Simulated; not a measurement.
All-electron atom: Cm4+ in [Rn] 5f4 6d2 (not the ground configuration).

All-electron calculation, Dirac Kohn-Sham, PBE, spin-unpolarised, spherical densities, finite nucleus; open shells fill j = l - 1/2 first; Fermi nuclear charge, rms radius 5.8153 fm. Program: a radial shooting solver on a logarithmic mesh with Libxc functionals.

Energy parts (Ry):
total: -62671.3433
kinetic: 78516.4071
electron-nucleus: -163014.5727
Hartree: 22858.9835
exchange-correlation: -1032.1612

Orbitals (lengths in bohr, moments of r in powers of bohr; <r^-3> diverges for s and p1/2; r(90%) holds 90 % of the orbital's charge):
[
 {"orbital": "1s1/2", "occ.": "2", "eigenvalue (Ry)": "-9438.215", "r(90%)": "0.0238", "<r^-3>": "-", "<r^2>": "0.0002319", "<r^4>": "1.560e-07"},
 {"orbital": "2s1/2", "occ.": "2", "eigenvalue (Ry)": "-1795.208", "r(90%)": "0.0840", "<r^-3>": "-", "<r^2>": "0.003390", "<r^4>": "0.00002069"},
 {"orbital": "2p1/2", "occ.": "2", "eigenvalue (Ry)": "-1735.978", "r(90%)": "0.0724", "<r^-3>": "-", "<r^2>": "0.002309", "<r^4>": "0.00001164"},
 {"orbital": "2p3/2", "occ.": "4", "eigenvalue (Ry)": "-1387.685", "r(90%)": "0.0868", "<r^-3>": "41290", "<r^2>": "0.003469", "<r^4>": "0.00002369"},
 {"orbital": "3s1/2", "occ.": "2", "eigenvalue (Ry)": "-462.5237", "r(90%)": "0.204", "<r^-3>": "-", "<r^2>": "0.02196", "<r^4>": "0.0007344"},
 {"orbital": "3p1/2", "occ.": "2", "eigenvalue (Ry)": "-435.0132", "r(90%)": "0.196", "<r^-3>": "-", "<r^2>": "0.01961", "<r^4>": "0.0006164"},
 {"orbital": "3p3/2", "occ.": "4", "eigenvalue (Ry)": "-353.8710", "r(90%)": "0.223", "<r^-3>": "10440", "<r^2>": "0.02568", "<r^4>": "0.001033"},
 {"orbital": "3d3/2", "occ.": "4", "eigenvalue (Ry)": "-310.1160", "r(90%)": "0.199", "<r^-3>": "1865", "<r^2>": "0.01916", "<r^4>": "0.0006462"},
 {"orbital": "3d5/2", "occ.": "6", "eigenvalue (Ry)": "-294.0614", "r(90%)": "0.206", "<r^-3>": "1398", "<r^2>": "0.02076", "<r^4>": "0.0007470"},
 {"orbital": "4s1/2", "occ.": "2", "eigenvalue (Ry)": "-123.8520", "r(90%)": "0.428", "<r^-3>": "-", "<r^2>": "0.1009", "<r^4>": "0.01457"},
 {"orbital": "4p1/2", "occ.": "2", "eigenvalue (Ry)": "-111.1895", "r(90%)": "0.429", "<r^-3>": "-", "<r^2>": "0.09996", "<r^4>": "0.01464"},
 {"orbital": "4p3/2", "occ.": "4", "eigenvalue (Ry)": "-89.57308", "r(90%)": "0.482", "<r^-3>": "2821", "<r^2>": "0.1265", "<r^4>": "0.02325"},
 {"orbital": "4d3/2", "occ.": "4", "eigenvalue (Ry)": "-69.39733", "r(90%)": "0.486", "<r^-3>": "477.6", "<r^2>": "0.1244", "<r^4>": "0.02377"},
 {"orbital": "4d5/2", "occ.": "6", "eigenvalue (Ry)": "-65.47959", "r(90%)": "0.502", "<r^-3>": "348.0", "<r^2>": "0.1326", "<r^4>": "0.02693"},
 {"orbital": "4f5/2", "occ.": "6", "eigenvalue (Ry)": "-38.92647", "r(90%)": "0.501", "<r^-3>": "88.27", "<r^2>": "0.1231", "<r^4>": "0.02661"},
 {"orbital": "4f7/2", "occ.": "8", "eigenvalue (Ry)": "-37.86811", "r(90%)": "0.509", "<r^-3>": "82.13", "<r^2>": "0.1270", "<r^4>": "0.02824"},
 {"orbital": "5s1/2", "occ.": "2", "eigenvalue (Ry)": "-31.19526", "r(90%)": "0.864", "<r^-3>": "-", "<r^2>": "0.4203", "<r^4>": "0.2466"},
 {"orbital": "5p1/2", "occ.": "2", "eigenvalue (Ry)": "-26.09053", "r(90%)": "0.900", "<r^-3>": "-", "<r^2>": "0.4509", "<r^4>": "0.2884"},
 {"orbital": "5p3/2", "occ.": "4", "eigenvalue (Ry)": "-20.67268", "r(90%)": "1.01", "<r^-3>": "705.8", "<r^2>": "0.5680", "<r^4>": "0.4578"},
 {"orbital": "5d3/2", "occ.": "4", "eigenvalue (Ry)": "-13.12620", "r(90%)": "1.13", "<r^-3>": "102.0", "<r^2>": "0.6929", "<r^4>": "0.7140"},
 {"orbital": "5d5/2", "occ.": "6", "eigenvalue (Ry)": "-12.30381", "r(90%)": "1.17", "<r^-3>": "73.37", "<r^2>": "0.7398", "<r^4>": "0.8147"},
 {"orbital": "5f5/2", "occ.": "4", "eigenvalue (Ry)": "-4.06824", "r(90%)": "1.67", "<r^-3>": "10.81", "<r^2>": "1.378", "<r^4>": "3.377"},
 {"orbital": "5f7/2", "occ.": "0", "eigenvalue (Ry)": "-3.94390", "r(90%)": "1.70", "<r^-3>": "9.904", "<r^2>": "1.433", "<r^4>": "3.662"},
 {"orbital": "6s1/2", "occ.": "2", "eigenvalue (Ry)": "-7.43834", "r(90%)": "1.83", "<r^-3>": "-", "<r^2>": "1.881", "<r^4>": "4.967"},
 {"orbital": "6p1/2", "occ.": "2", "eigenvalue (Ry)": "-5.81999", "r(90%)": "2.02", "<r^-3>": "-", "<r^2>": "2.247", "<r^4>": "7.221"},
 {"orbital": "6p3/2", "occ.": "4", "eigenvalue (Ry)": "-4.77704", "r(90%)": "2.29", "<r^-3>": "132.4", "<r^2>": "2.900", "<r^4>": "12.02"},
 {"orbital": "6d3/2", "occ.": "2", "eigenvalue (Ry)": "-2.80620", "r(90%)": "2.99", "<r^-3>": "13.52", "<r^2>": "4.774", "<r^4>": "34.00"},
 {"orbital": "6d5/2", "occ.": "0", "eigenvalue (Ry)": "-2.69829", "r(90%)": "3.09", "<r^-3>": "9.643", "<r^2>": "5.107", "<r^4>": "38.80"},
 {"orbital": "6f5/2", "occ.": "0", "eigenvalue (Ry)": "-1.24804", "r(90%)": "5.31", "<r^-3>": "0.8236", "<r^2>": "15.12", "<r^4>": "336.4"},
 {"orbital": "6f7/2", "occ.": "0", "eigenvalue (Ry)": "-1.23852", "r(90%)": "5.36", "<r^-3>": "0.7813", "<r^2>": "15.41", "<r^4>": "348.8"},
 {"orbital": "7s1/2", "occ.": "0", "eigenvalue (Ry)": "-2.51268", "r(90%)": "3.90", "<r^-3>": "-", "<r^2>": "8.599", "<r^4>": "101.4"},
 {"orbital": "7p1/2", "occ.": "0", "eigenvalue (Ry)": "-2.06256", "r(90%)": "4.38", "<r^-3>": "-", "<r^2>": "10.83", "<r^4>": "161.1"},
 {"orbital": "7p3/2", "occ.": "0", "eigenvalue (Ry)": "-1.84209", "r(90%)": "4.81", "<r^-3>": "29.38", "<r^2>": "13.20", "<r^4>": "237.3"}
]

The highest occupied level is 6d3/2 at -38.180 eV. The configuration is held as typed, so some empty levels lie below it. The density falls to 0.001 e/bohr^3 at r = 3.58 bohr. The electron density at the nucleus is 8.671e+06 e/bohr^3.

The run behind this took 0.21 s on one thread (processor not recorded).
